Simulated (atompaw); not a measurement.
At (Z = 85): PAW (atompaw) pseudisation with PBEsol, scalar-relativistic reference atom.

The input file (atompaw 4.2.0.5):

```
At 85
GGA-PBESOL scalarrelativistic loggrid 2001 logderivrange -5 5 251
6 6 5 4 0 0
6 0 1.75
6 1 5.25
0 0 0
c
c
c
c
c
v
c
c
c
c
v
c
c
v
c
3
2.20 1.65 1.50 1.60
y
0.9
n
y
-0.2
n
y
-1.8
n
y
-0.15
n
custom polynom2 7 10 vanderbiltortho sinc
4 -0.5 vpsmatchnc
1.40
2.20
2.20
2.20
2.20
2.20
1.80
PWSCFOUT
UPFDX 0.0125d0 UPFXMIN -7.d0 UPFZMESH 85.d0
END
```

Command:

```bash
atompaw < At.input > At.log
```

The program printed (summary file):

```
[... start of the log left out ...]
 PAW parameters:
       lmax =            3
         rc =    2.2117181538054660
        irc =         1481
   rc_shape =    1.6552291289507692
    rc_vloc =    1.5027977139496966
    rc_core =    1.6101645374438740
   Vloc: VPS match (norm-conservation) with l= 4;e=  -5.0000E-01
   Projector type: improved polynomial pseudization + Vanderbilt ortho.
   Sinc^2 compensation charge shape zeroed at   1.6552E+00

 Number of basis functions     7
 No.   n  nodes  l      Energy         Cp coeff         Occ
  1    6    5    0   -0.1446249E+01  0.6475937E+00  0.1750000E+01
  2  999    6    0    0.9000000E+00  0.9536281E-03  0.0000000E+00
  3    6    4    1   -0.5035805E+00  0.2107944E+04  0.5250000E+01
  4  999    5    1   -0.2000000E+00  0.7887819E+03  0.0000000E+00
  5    5    2    2   -0.2939283E+01  0.1398445E+01  0.1000000E+02
  6  999    3    2   -0.1800000E+01 -0.1845360E+01  0.0000000E+00
  7  999    1    3   -0.1500000E+00 -0.4844904E+02  0.0000000E+00

 Eigenvalues of overlap operator (in the basis of projectors):
    1       -3.36677292E-04
    2        2.38557432E-01
    3        5.03127260E+00
    4        2.19104255E+01
    5        1.36783233E+03
    6        1.67523717E+04
    7        1.82843912E+05

The overlap operator has at least one negative eigenvalue!
It might be not positive definite...
Program is stopping.
This probably means that your projectors are too similar
or that your PAW basis is incomplete.
Advice: try to change your input parameters (f.i. : reference energies).
```

The run stopped because the overlap operator built from these waves and projectors is not positive definite.

The run took about 13 s on one core of a shared server CPU.
